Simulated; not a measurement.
Reaction (redistribution): `C=C(O)[SiH2]C=O` + `[SiH3]BCl` → `O=C[SiH2]Cl` + `C=C(O)B[SiH3]`

Program: an electronic-structure code. Geometries: PBE0-D4/def2-TZVP. ΔE: electronic, gas phase. CCSD(T)/CBS adds triple-zeta CCSD(T) − MP2 to the extrapolated MP2 energy (def2 sets, frozen cores). This one scheme is used for every species. DFT in def2-TZVPP. Each species was taken in one conformer, which may not be the lowest.

`C=C(O)[SiH2]C=O`:

Cartesian coordinates in Å:
```
C 0.506 1.032 -1.598
C 0.488 -0.004 -0.760
O 1.543 -0.837 -0.542
Si -1.007 -0.444 0.284
C -0.530 -0.285 2.146
O -1.262 0.218 2.960
H 1.385 1.286 -2.187
H -0.368 1.656 -1.717
H 2.294 -0.557 -1.080
H -1.386 -1.862 0.049
H -2.125 0.477 -0.023
H 0.462 -0.682 2.468
```

`[SiH3]BCl`:

Z-matrix (Å, degrees):
```
Si
B 1 2.016
H 1 1.486 2 113.0
H 1 1.490 2 108.8 3 121.4
H 1 1.490 2 109.0 3 -121.5
Cl 2 1.739 1 121.6 3 -0.7
H 2 1.194 1 122.6 3 179.4
```

`O=C[SiH2]Cl`:

Z-matrix (Å, degrees):
```
Si
C 1 1.924
Cl 1 2.052 2 109.2
H 1 1.480 2 108.8 3 -119.4
H 1 1.480 2 108.8 3 119.3
O 2 1.204 1 118.9 3 179.6
H 2 1.115 1 120.6 3 -0.4
```

`C=C(O)B[SiH3]`:

Z-matrix (Å, degrees):
```
Si
B 1 2.018
H 1 1.489 2 110.7
H 1 1.489 2 110.7 3 -120.1
H 1 1.497 2 112.6 3 119.9
C 2 1.535 1 123.6 3 -119.8
H 2 1.195 1 119.1 3 60.2
O 6 1.363 2 122.3 1 -0.1
C 6 1.346 2 119.5 1 179.8
H 8 0.963 6 108.8 2 -0.0
H 9 1.080 6 119.4 2 0.1
H 9 1.086 6 122.0 2 -179.9
```

| level | ΔE (kcal/mol) |
| --- | --- |
| PBE0-D4 | -8.4 |
| r2SCAN | -8.8 |

(1) What does CCSD(T)/CBS give? (An estimate is asked.)

Largest T1 diagnostic among the species: 0.015.

Answers

(1) The program gave: -8.3 kcal/mol. The listed levels differ from it by -0.1, -0.5 kcal/mol.

CCSD(T)/CBS has its own doubt, a few kJ/mol and more with outer-core shells, so smaller differences from it don't rank the levels.

Wall-clock times of runs on species here (7 to 12 atoms): PBE0-D4/def2-TZVPP single point (4 runs), 2.1 to 3.5 s each on 2 to 4 threads; PBE0-D4/def2-TZVP relaxation (4 runs), 19 s to 1.8 min each on 2 to 4 threads; PBE0-D4/def2-TZVP vibrational analysis (3 runs), 48 s to 2.1 min each on 2 to 4 threads; CCSD(T)/def2-TZVPP single point (4 runs), 2.2 s to 4.9 min each on 2 to 4 threads, plus one NVIDIA H100 GPU for one of the runs. They ran on various AMD EPYC and Arm Neoverse processors (where recorded). Some hosts and some GPUs were shared, and the program was a development build.
